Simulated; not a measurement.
Effect of the nuclear size on neutral flerovium, [Rn] 5f14 6d10 7s2 7p2. All-electron calculation, Dirac Kohn-Sham, relativistic LDA (MacDonald-Vosko exchange, VWN5 correlation), spin-unpolarised, spherical densities, finite nucleus; open shells fill j = l - 1/2 first; Fermi nuclear charge, rms radius 6.1 fm. Program: a radial shooting solver on a logarithmic mesh with Libxc functionals. The rms radius is varied about that value; shifts are against it.

rms radius (fm)	total energy shift (eV)	density at nucleus (e/bohr^3)	1s1/2 shift (meV)	2s1/2 shift (meV)	5p1/2 shift (meV)	6s1/2 shift (meV)	6p1/2 shift (meV)	7s1/2 shift (meV)	7p1/2 shift (meV)
4.9134	-1190	5.056e+07	-417000	-91000	-355	-476	-64.5	-55.0	1.61
5.6763	-429	4.395e+07	-150000	-32700	-128	-171	-23.3	-19.7	0.577
6.1036	0	4.095e+07	0.000	0.000	0.000	0.000	0.000	0.000	0.000
6.6346	535	3.776e+07	187000	40700	161	213	29.2	24.5	-0.713
7.0924	997	3.539e+07	349000	75800	300	397	54.6	45.6	-1.32

Slopes of the eigenvalues against <r^2> in GHz/fm^2, as finite differences over the two radii next to the reference (eigenvalue slopes, not the field-shift constants of lines): 1s1/2 6910000, 2s1/2 1510000, 5p1/2 5920, 6s1/2 7870, 6p1/2 1080, 7s1/2 907, 7p1/2 -26.4.

Timing: 5 timed runs behind this needed 0.22 to 0.23 s of wall time each (median 0.22 s), on one thread of Arm Neoverse V2. The hosts were shared, so the times are rough.
